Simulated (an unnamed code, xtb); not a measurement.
Isomers of C5H4N2O2 in order of energy

9 gas-phase structures of C5H4N2O2, from a drawn sample of its isomers (lower ones may exist). Each was relaxed with GFN2-xTB; where two conformers were screened, the lower at r2SCAN-D4/def2-SVP is listed:

A. `O=C/N=C\c1ncco1`, a singlet
B. `[H]/N=C\C1=COC=NC1=O`, a singlet
C. `O=C(O)c1cncnc1`, a singlet
D. `O=Cc1cnc(C=O)[nH]1`, a singlet
E. `O=C(O)c1ncccn1`, a singlet
F. `O=COc1ccnnc1`, a singlet
G. `O=COc1cnccn1`, a singlet
H. `O=COc1cncnc1`, a singlet
I. `O=C(O)c1ccncn1`, a singlet

Question: Make a reasoned guess at their ranking by r2SCAN-D4/def2-SVP single-point energy.

Answer: Calculated order at r2SCAN-D4/def2-SVP: C (0.0), I (3.1), E (5.0), D (13.2), G (17.9), H (18.9), B (34.5), A (37.2), F (41.6) kcal/mol.

Energies above the lowest of each column, in kcal/mol; the last columns are at PBE0-D3(BJ)/def2-SVP geometries and were run for some of them only (a dash: not run or not comparable):

```csv
structure,GFN2-xTB,HF/STO-3G,r2SCAN-D4/def2-SVP,PBE0-D3(BJ)/def2-SVP,CCSD(T)/def2-SVP + ΔMP2/def2-TZVPP
C,0.0,0.0,0.0,0.0,0.0
I,3.7,1.2,3.1,3.5,3.3
E,5.5,3.0,5.0,5.2,5.4
D,16.9,15.6,13.2,14.0,–
G,9.4,7.3,17.9,18.3,–
H,6.3,7.3,18.9,18.9,–
B,29.0,31.4,34.5,–,–
A,18.1,32.4,37.2,–,–
F,24.5,23.9,41.6,–,–
```

Every level run on C puts it lowest or level with the lowest. Flexible structures stand in one conformer each, not always the lowest. E keeps a small imaginary mode. Frequencies (GFN2-xTB) were run for C, E, I alone. ΔMP2 is the change of the MP2 energy from the smaller to the larger basis.

Over these structures GFN2-xTB departs from r2SCAN-D4/def2-SVP by 7.0 kcal/mol on average once a common shift is removed. The r2SCAN-D4/def2-SVP energy: about 2.1 s on a shared host (unnamed code).

Hardware for the timed runs behind this: 4 threads of Arm Neoverse V1. The machines were shared, and the unnamed code was a development build.
